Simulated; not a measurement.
A set of 12 reactions (hydrolysis), with CCSD(T)/CBS values in kJ/mol:

```
                                                          reaction      ΔE
                  `[NH2][GeH2][OH]` + H₂O → `[OH][GeH2][OH]` + NH₃   -26.5
  `[CH3][Al]([OH])[AlH2]` + H₂O → `[CH3][Al]([OH])[OH]` + `[AlH3]`  -137.6
                         `[F][Ge][Br]` + H₂O → `[OH][Ge][F]` + HBr    32.5
`[CH3][Sn]([OH])([OH])[F]` + H₂O → `[OH][Sn]([OH])([OH])[F]` + CH₄   -17.7
             `[F][Ga]([Cl])[Br]` + H₂O → `[OH][Ga]([F])[Cl]` + HBr    67.9
  `C#[C][Zr]([F])([F])[F]` + H₂O → `[OH][Zr]([F])([F])[F]` + `C#C`  -104.9
          `[SiH3][O][GaH][SH]` + H₂O → `[OH][GaH][SH]` + `O[SiH3]`    21.3
`[OH][Al]([SH])[O][SiH3]` + H₂O → `[OH][Al]([OH])[SH]` + `O[SiH3]`    29.2
     `[F][Ti]([F])([F])[SH]` + H₂O → `[OH][Ti]([F])([F])[F]` + H₂S   -36.2
         `N[BH][Al]([Cl])[Cl]` + H₂O → `[OH][Al]([Cl])[Cl]` + `BN`  -144.7
     `O[SiH](O)/C=C\[SiH2]Cl` + H₂O → `O[SiH](O)O` + `C=C[SiH2]Cl`  -112.1
                `N#[C][SnH2][Cl]` + H₂O → `[OH][SnH2][Cl]` + `C#N`    -3.0
```

Isolated molecules relaxed with PBE0-D4/def2-TZVP; ΔE leaves out vibrations. CCSD(T)/CBS is the MP2 limit (def2-TZVPP, def2-QZVPP) plus CCSD(T) − MP2 in def2-TZVPP, frozen cores. This one scheme is used for every species. Functionals use def2-TZVPP. B3LYP here is the variant with VWN-RPA as its local correlation; programs differ in this. Elements past krypton have def2 core potentials. For Br, Ga, Ge, Sn, Ti, Zr outer-core shells are correlated without core-valence functions, which leaves a few kJ/mol of doubt a bond. Scalar relativity is left out up to krypton. One conformer a species, not always the lowest.

Task: Give the mean, mean absolute and largest difference (level minus CCSD(T)/CBS, kJ/mol) for: PBE-D4, r2SCAN-D4, PBE, r2SCAN, PBE0, B3LYP, HF/def2-TZVPP, MP2/def2-TZVPP, SCS-MP2/def2-TZVPP, CCSD/def2-TZVPP, HF/def2-QZVPP, SCS-MP2/def2-QZVPP, HF/CBS(def2), CCSD/CBS(def2). (Estimate.)

Result: The calculation gave: 
| level | mean | mean absolute | largest |
| --- | --- | --- | --- |
| PBE-D4 | 2.9 | 7.0 | 18.7 |
| r2SCAN-D4 | -3.9 | 3.9 | -8.1 |
| PBE | 0.2 | 6.8 | 18.4 |
| r2SCAN | -4.7 | 4.7 | -8.7 |
| PBE0 | 0.9 | 4.1 | 13.8 |
| B3LYP | -7.2 | 7.2 | -14.5 |
| HF/def2-TZVPP | -10.1 | 11.4 | -32.9 |
| MP2/def2-TZVPP | -2.8 | 4.0 | -12.8 |
| SCS-MP2/def2-TZVPP | -5.4 | 5.9 | -13.1 |
| CCSD/def2-TZVPP | -3.4 | 4.1 | -11.3 |
| HF/def2-QZVPP | -10.4 | 11.7 | -34.2 |
| SCS-MP2/def2-QZVPP | -4.6 | 4.6 | -12.9 |
| HF/CBS(def2) | -10.4 | 11.7 | -34.4 |
| CCSD/CBS(def2) | -1.6 | 1.9 | -6.9 |

The largest T1 diagnostic in the set is 0.025, for `[F][Ti]([F])([F])[SH]` (customary mark 0.02).

CCSD(T)/CBS is a level of theory with its own doubt, and the functionals carry their triple-zeta basis error, so these figures describe this set and don't rank the functionals.

Wall-clock times of runs on species here (2 to 14 atoms): PBE-D4/def2-TZVPP single point (35 runs), 0.2 to 8 s each on 2 to 4 threads, plus one NVIDIA H100 GPU for one of the runs; r2SCAN-D4/def2-TZVPP single point (35 runs), 0.45 to 16 s each on 2 to 4 threads, plus one NVIDIA H100 GPU for one of the runs; PBE0-D4/def2-TZVP relaxation (35 runs), 0.6 s to 3.6 min each on 2 to 4 threads, plus one NVIDIA H100 GPU for 2 of the runs; PBE0-D4/def2-TZVP vibrational analysis (33 runs), 0.8 s to 2.8 min each on 2 to 4 threads, plus one NVIDIA H100 GPU for one of the runs. They ran on various AMD EPYC, Arm Neoverse and Intel Xeon processors (where recorded). Some hosts and some GPUs were shared, and the program was a development build.
